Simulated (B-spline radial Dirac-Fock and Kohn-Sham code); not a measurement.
**The Sc-like isoelectronic sequence (21 electrons), Z = 85 to 99**

Method: Dirac-Fock (average of configuration) total-energy differences with a finite nucleus, the Breit interaction including its frequency dependence, and self-energy and vacuum-polarisation corrections. Computed with a radial finite-basis atomic code. Binding energies in eV, tabulated ground configurations ([Ar] 3d3 throughout). Electron correlation is not included.

| ion | 2p1/2 | 2p3/2 | 3p3/2 | outermost level | NIST ionisation energy |
| --- | --- | --- | --- | --- | --- |
| At⁶⁴⁺ | 21573.6 | 18967.7 | 7580.2 | 7149.2 (3d) | 7230 ± 24 |
| Rn⁶⁵⁺ | 22245.5 | 19488.7 | 7803.7 | 7362.5 (3d) | 7450 ± 30 |
| Fr⁶⁶⁺ | 22932.4 | 20017.0 | 8030.6 | 7578.9 (3d) | 7670 ± 40 |
| Ra⁶⁷⁺ | 23634.5 | 20552.7 | 8261.0 | 7798.6 (3d) | 7890 ± 40 |
| Ac⁶⁸⁺ | 24352.3 | 21095.8 | 8494.8 | 8021.5 (3d) | 8120 ± 50 |
| Th⁶⁹⁺ | 25086.1 | 21646.4 | 8732.1 | 8247.6 (3d) | 8350 ± 50 |
| Pa⁷⁰⁺ | 25836.5 | 22204.4 | 8972.9 | 8476.9 (3d) | 8590 ± 60 |
| U⁷¹⁺ | 26603.7 | 22769.9 | 9217.2 | 8709.5 (3d) | 8830 ± 60 |
| Np⁷²⁺ | 27388.5 | 23342.7 | 9465.0 | 8945.4 (3d) | 9070 ± 70 |
| Pu⁷³⁺ | ? | ? | ? | ? | ? |
| Am⁷⁴⁺ | 29012.0 | 24511.1 | 9971.2 | 9426.8 (3d) | 9560 ± 90 |
| Cm⁷⁵⁺ | 29852.2 | 25106.5 | 10229.6 | 9672.4 (3d) | 9820 ± 100 |
| Bk⁷⁶⁺ | 30711.9 | 25709.5 | 10491.6 | 9921.3 (3d) | 10070 ± 110 |
| Cf⁷⁷⁺ | 31591.7 | 26320.1 | 10757.2 | 10173.5 (3d) | 10330 ± 120 |
| Es⁷⁸⁺ | 32492.5 | 26938.2 | 11026.4 | 10429.0 (3d) | 10590 ± 120 |

Question: Fill in the row of Pu⁷³⁺.

Answer: 2p1/2 28191.0, 2p3/2 23923.2, 3p3/2 9716.3, outermost 9184.5 (3d), NIST 9310 ± 90 eV.

NIST's values are for the lowest levels; a dash marks a value that is missing or belongs to another shell. Their kind here: theoretical. Where a p, d or f shell is open in either ion the computed value averages over both j values and all terms, while the table refers to the lowest levels; that difference holds spin-orbit splitting (largest in heavy or highly charged ions), term energies where several electrons share open shells, and correlation, and it can reach 10 % or more.
